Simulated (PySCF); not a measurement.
C$_{2}$H$_{7}$OSi, charge +1, singlet, geometry from GFN2-xTB (a state made from the parent by changing its charge); BHANDHLYP/6-31G, TDA run with PySCF.

PySCF was given this input:
```python
from pyscf import gto, scf, dft, tdscf

mol = gto.Mole()
mol.atom = '''
    C     1.683993   -0.756279    0.186624
    Si   -0.013816    0.003130   -0.000529
    C    -1.715089   -0.722752    0.296654
    O     0.121224    1.497454   -0.492491
    H     1.867538   -1.087654    1.208630
    H     1.808385   -1.629555   -0.453619
    H     2.456738   -0.030615   -0.077445
    H    -2.320744   -0.703988   -0.611958
    H    -2.261364   -0.160003    1.056683
    H    -1.670028   -1.757932    0.632524
    H    -0.470307    2.220490   -0.707154
'''
mol.basis = '6-31g'
mol.charge = 1
mol.spin = 0
mol.verbose = 3
mol.build()

mf = dft.RKS(mol)
mf.xc = 'bhandhlyp'
mf.kernel()
td = mf.TDA()
td.nstates = 10
td.kernel()
td.analyze()
```

It wrote (shortened):

```
converged SCF energy = -444.72141246674
Excitation energies (eV)
[ 6.06438523  7.75223903  8.4433536   8.70255174  8.89413524  9.30333431
  9.44212765  9.78811693  9.82046312 10.2501438 ]

** Singlet excitation energies and oscillator strengths **
Excited State   1:      6.06439 eV    204.45 nm  f=0.0001
Excited State   2:      7.75224 eV    159.93 nm  f=0.0007
Excited State   3:      8.44335 eV    146.84 nm  f=0.0938
Excited State   4:      8.70255 eV    142.47 nm  f=0.0183
Excited State   5:      8.89414 eV    139.40 nm  f=0.0366
Excited State   6:      9.30333 eV    133.27 nm  f=0.0013
Excited State   7:      9.44213 eV    131.31 nm  f=0.2961
Excited State   8:      9.78812 eV    126.67 nm  f=0.0879
Excited State   9:      9.82046 eV    126.25 nm  f=0.0008
Excited State  10:     10.25014 eV    120.96 nm  f=0.5233
```
